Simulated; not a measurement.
Program: an electronic-structure code.

Input file:

```yaml
crystal:
  lattice:
    - [8.396673, 0.0, 0.0]
    - [0.0, 8.396673, 0.0]
    - [0.0, 0.0, 8.396673]
  atoms:
    - { symbol: S, position: [0.55102374, 0.95476551, 0.83214375] }
    - { symbol: O, position: [0.38694647, 0.93443747, 0.75801012] }
    - { symbol: O, position: [0.63048858, 0.8055277, 0.85199527] }
    - { symbol: S, position: [0.50071681, 0.41217672, 0.73098158] }
    - { symbol: O, position: [0.67713522, 0.38551023, 0.78152264] }
    - { symbol: O, position: [0.52228511, 0.54023546, 0.60698978] }
    - { symbol: S, position: [0.99223381, -0.07877835, 0.85465305] }
    - { symbol: O, position: [0.9725392, -0.12572774, 1.0205277] }
    - { symbol: O, position: [0.8769156, 0.03067241, 0.77907128] }
    - { symbol: S, position: [0.30195948, 0.71027455, 0.19365617] }
    - { symbol: O, position: [0.4072476, 0.84756, 0.20440954] }
    - { symbol: O, position: [0.31559031, 0.6127593, 0.05239835] }
    - { symbol: S, position: [0.08215502, 0.19032241, 0.44586298] }
    - { symbol: O, position: [0.01477109, 0.11117556, 0.31728387] }
    - { symbol: O, position: [0.10247028, 0.3659383, 0.4586179] }
    - { symbol: S, position: [0.5507696, 0.21865348, 0.26081851] }
    - { symbol: O, position: [0.47249496, 0.23496966, 0.10622319] }
    - { symbol: O, position: [0.483319, 0.12923974, 0.39887678] }
    - { symbol: S, position: [0.80199758, 0.60794155, 0.44903697] }
    - { symbol: O, position: [0.75066975, 0.77049795, 0.45251183] }
    - { symbol: O, position: [0.69058667, 0.50455683, 0.36417142] }
    - { symbol: S, position: [0.02546718, 0.304866, 0.03367384] }
    - { symbol: O, position: [0.07227034, 0.28322726, -0.13625819] }
    - { symbol: O, position: [-0.14662517, 0.27694545, 0.04239462] }
basis:
  ecutwfc: 420.0
kpoints:
  mp_grid: { grid: [1, 1, 1] }
hamiltonian:
  xc: pbe
  dispersion: d3bj
scf:
  occupations: { method: fermi_dirac, width: 0.02 }
  lower_state_search: "off"
  max_iter: 84
md:
  timestep: 1
  n_steps: 25
  ensemble: nvt_langevin
  initial_velocities: maxwell_boltzmann
  seed: 44786
```

Launched with:

```bash
$ dft run input.yaml --threads 1 --pin off --max-ram 3072MiB --backend cpu --events-out ev --progress --plain --runs-dir out
```

**Question.** Does this input run?

**Answer.** The input was rejected before any iteration.

```
Error: invalid value for `md.temperature`: is required — the nvt_* ensembles, npt_langevin and the maxwell_boltzmann velocity draw need a target temperature in K
```

Cost: the PBE-D3(BJ) dynamics run behind this (24 atoms in its input) lasted 0.03 s of wall time on one thread of Arm Neoverse V1. The host was shared, so the time is rough. The program was a development build.
